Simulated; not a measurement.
Reactions of `N[SiH2]C[SiH2]Cl`.

Program: an electronic-structure code. Geometries: PBE0-D4/def2-TZVP. ΔE: electronic, gas phase. CCSD(T)/CBS adds triple-zeta CCSD(T) − MP2 to the extrapolated MP2 energy (def2 sets, frozen cores). This one scheme is used for every species, atoms too. Functionals use def2-TZVPP. B3LYP here is the variant with VWN-RPA as its local correlation; programs differ in this. Open shells (•) are unrestricted, without spin–orbit coupling. Spin–orbit coupling would lower the free atoms: a little for C, Cl, Si. Bonds to Ge are less sure, by a few kJ/mol each and by 10 to 20 or more in all where they break to atoms, as the def2 sets lack core-valence functions. Scalar relativity is left out up to krypton. One conformer a species, not always the lowest.

```csv
reaction,ωB97X-V (kJ/mol),B3LYP-D4 (kJ/mol),PBE-D4 (kJ/mol)
`N[SiH2]C[SiH2]Cl` + `[SH][GeH2][Cl]` → `Cl[SiH2][S][GeH2][Cl]` + `C[SiH2]N`,-54,-57,-58
`N[SiH2]C[SiH2]Cl` → `N[SiH2]CCl` + `[SiH2]`,420,403,408
`N[SiH2]C[SiH2]Cl` + H–F → `F[SiH2]C[SiH2]Cl` + NH₃,-90,-89,-83
`N[SiH2]C[SiH2]Cl` → C• + Cl• + 8 H• + N• + 2 Si•,4431,4396,4411
`N[SiH2]C[SiH2]Cl` → `C[SiH2]N` + `[SiH]Cl`,218,198,202
`N[SiH2]C[SiH2]Cl` + `N[SiH](F)S` → `N[SiH2]S[SiH](N)F` + `C[SiH2]Cl`,-69,-73,-74
`N[SiH2]C[SiH2]Cl` + NH₃ → `N[SiH2]C[SiH2]N` + HCl,48,46,49
`N[SiH2]C[SiH2]Cl` + H₂ → `[SiH3]C[SiH2]Cl` + NH₃,26,28,24
`N[SiH2]C[SiH2]Cl` → `NC[SiH2]Cl` + `[SiH2]`,387,373,375
`N[SiH2]C[SiH2]Cl` + `BO` → `BOC[SiH2]Cl` + `N[SiH3]`,114,112,116
```

Give the CCSD(T)/CBS values in the same order. (An estimate is asked.)

The program gave: -56, 413, -86, 4409, 209, -69, 49, 28, 384, 122 kJ/mol.

Largest T1 diagnostic: 0.014, for `[SiH2]`.

Wall times of runs on species here (2 to 15 atoms): PBE-D4/def2-TZVPP single point (21 runs), 0.1 to 14 s each on 2 to 4 threads, plus one NVIDIA H100 GPU for 3 of the runs; PBE0-D4/def2-TZVP vibrational analysis (16 runs), 0.15 s to 3.5 min each on 2 to 4 threads. They ran on various AMD EPYC, Arm Neoverse and Intel Xeon processors (where recorded). Some hosts and some GPUs were shared, so the times are rough. The program was a development build.
